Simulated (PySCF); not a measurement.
OY (SMILES [O]=[Y]), doublet, geometry from GFN2-xTB (such geometries of metal compounds can be far from the true shape) (core potentials on Y).

Here is a job for PySCF.
```python
from pyscf import gto, scf, dft

mol = gto.Mole()
mol.atom = '''
    Y    -0.00000000   -0.00000000   -0.32092405
    O     0.00000000    0.00000000    1.56450476
'''
mol.basis = 'def2-sv(p)'
mol.ecp = {'Y': 'def2-sv(p)'}
mol.spin = 1
mol.verbose = 4
mol.build()

mf = dft.UKS(mol)
mf.xc = 'camb3lyp'
mf = mf.density_fit(auxbasis='def2-universal-jkfit')
mf.kernel()
mf.analyze()
```

Task: What does this run give for the number of basis functions, total energy, nuclear repulsion energy, <S^2>, dipole moment?

Result: 
```
Quantity                         Result
-------------------------  ------------
number of basis functions            38
total energy               -113.3983 Eh
nuclear repulsion energy     24.6987 Eh
<S^2>                             0.751
dipole moment                    5.68 D
```

These values belong to the state on which the SCF converged, which isn't shown to be the lowest.
